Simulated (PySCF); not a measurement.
Species: `C[C@H]1[C@H]([SiH2]1)F`. The columns A, B, C and D hold Mulliken, IAO, Hirshfeld and ESP-fitted charges (e) of one PBE0/pcSseg-1 density (PySCF), in a shuffled order. Coordinates in Å (PBE0-D3(BJ)/def2-SVP); the density's dipole moment is (0.66, 1.19, -1.00) D.

| atom | x | y | z | A | B | C | D |
| --- | --- | --- | --- | --- | --- | --- | --- |
| C1 | 1.346 | -0.396 | 0.605 | -0.116 | -0.471 | -0.201 | -0.400 |
| C2 | 0.372 | 0.022 | -0.473 | -0.119 | +0.017 | -0.526 | -0.366 |
| Si3 | -1.034 | 1.215 | -0.103 | +0.280 | +0.025 | +0.464 | +0.583 |
| C4 | -1.011 | -0.629 | -0.479 | -0.034 | -0.084 | +0.040 | -0.064 |
| F5 | -1.242 | -1.543 | 0.509 | -0.105 | -0.169 | -0.308 | -0.304 |
| H6 | 0.875 | -0.413 | 1.598 | +0.040 | +0.154 | +0.116 | +0.144 |
| H7 | 2.200 | 0.295 | 0.649 | +0.042 | +0.121 | +0.125 | +0.145 |
| H8 | 1.735 | -1.410 | 0.414 | +0.040 | +0.152 | +0.125 | +0.142 |
| H9 | 0.820 | 0.083 | -1.475 | +0.045 | +0.080 | +0.155 | +0.152 |
| H10 | -1.203 | 1.615 | 1.315 | -0.056 | +0.042 | -0.053 | -0.085 |
| H11 | -1.515 | 2.177 | -1.127 | -0.061 | +0.003 | -0.065 | -0.092 |
| H12 | -1.363 | -1.001 | -1.450 | +0.044 | +0.129 | +0.128 | +0.145 |

Question: Which column most likely holds the ESP-fitted charges?

Answer: B. Σ q r misses the density's dipole by 0.03 D (B), 0.78 D (A), 1.47 D (C), 2.20 D (D). Charges fitted to the outside potential are the only set here that is tied to the molecule's multipoles.

Question: And the Hirshfeld charges?

Answer: A. The mean sizes are 0.082 e (A), 0.121 e (B), 0.192 e (C), 0.218 e (D), and Hirshfeld charges are commonly the smallest of these schemes.

As computed, A = Hirshfeld, B = ESP-fitted, C = Mulliken, D = IAO. Hydrogens on carbon: Hirshfeld +0.04 to +0.04, ESP-fitted +0.08 to +0.15, Mulliken +0.12 to +0.15, IAO +0.14 to +0.15 e.

The IAO scheme projects the occupied orbitals on a minimal set of polarised atomic orbitals and counts the electrons in each atom's part of it. The Mulliken scheme gives each basis function's population to the atom it is centred on and halves the overlap population of two atoms between them.

Isolated species at its PBE0-D3(BJ)/def2-SVP geometry, gas phase.

Time and hardware: the PBE0/pcSseg-1 NMR shielding run behind this (12 atoms in its input) took 9.1 s of wall time on one thread (processor not recorded).
